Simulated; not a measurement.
Reactions of BH₄PS, SMILES `PBS`.

Isolated molecules relaxed with PBE0-D4/def2-TZVP; ΔE leaves out vibrations. CCSD(T)/CBS adds triple-zeta CCSD(T) − MP2 to the extrapolated MP2 energy (def2 sets, frozen cores). This one scheme is used for every species. DFT in def2-TZVPP. def2 core potentials past Kr. For Sn outer-core shells are correlated without core-valence functions, which leaves a few kJ/mol of doubt a bond. One conformer a species, not always the lowest.

```tsv
reaction	PBE0-D4 (kJ/mol)
`PBS` + `C#[C][SnH2][Cl]` → `C#CBP` + `[SH][SnH2][Cl]`	-20
`PBS` + H₂S → `SBS` + PH₃	-54
`PBS` + `FC[SiH2]O[SiH3]` → `FC[SiH2]BS` + `[SiH3]OP`	154
`PBS` + `NCS` → `NCSP` + `BS`	-7
`PBS` + `[AlH2][SH]` → `[AlH2][S]BS` + PH₃	-37
`PBS` + CH₃SH → `CSP` + `BS`	13
```

(1) Give the CCSD(T)/CBS values in the same order. (Estimate.)

Largest T1 diagnostic: 0.017, for `C#CBP`.

## Answers

(1) Computed: -12, -54, 159, -6, -38, 11 kJ/mol.

Wall-clock times of runs on species here: PBE0-D4/def2-TZVP vibrational analysis (14 runs), 2.9 s to 3.3 min each. They ran on 2 to 4 threads of various AMD EPYC, Arm Neoverse and Intel Xeon processors (where recorded). Some shared hosts; development build.
